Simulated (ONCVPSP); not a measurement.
Au: ONCV pseudisation with LDA (Perdew-Wang 92), fully relativistic reference atom.

ONCVPSP 4.0.1 input, shortened (lines: element, Z, core and valence counts, functional; n l f; lmax; l rc ep ncon nbas qcut; lloc lpopt rc5 dvloc0; l nproj debl; icmod fcfact rcfact), LDA (Perdew-Wang 92), fully relativistic:

```
  Au 79.00   12    1  -001012      upf
    1    0    2.00
    2    0    2.00
    2    1    6.00
    3    0    2.00
    3    1    6.00
    3    2   10.00
    4    0    2.00
    4    1    6.00
    4    2   10.00
    4    3   14.00
    5    0    2.00
    5    1    6.00
    5    2   10.00
    2
    0    1.75    0.05    4    7    4.40
    1    1.60    0.09    4    9    5.40
    2    2.10    0.00    4    9    6.20
    4    2    1.30    4.00
    0    1    2.00
    1    2    0.70
    2    2    0.80
    0    0.00    0.00
```

Open shells are filled in proportion to 2j + 1.

All-electron outer shells of the reference configuration (LDA (PZ), scalar-relativistic, ld1.x):

| shell | level (eV) | outermost node (bohr) | outermost maximum (bohr) |
| --- | --- | --- | --- |
| 5d | -15.62 | 0.56 | 1.21 |

Task: Does this generation succeed?

Result: No. ONCVPSP 4.0.1 stopped with "ERROR pspot: first pseudo wave function has node, program will stop": the optimised pseudo-wave of the first projector has a node, so the radial equation cannot be inverted for a potential. It happened in the s channel.

The ONCVPSP run behind this lasted 0.27 s of wall time on one thread (processor not recorded).
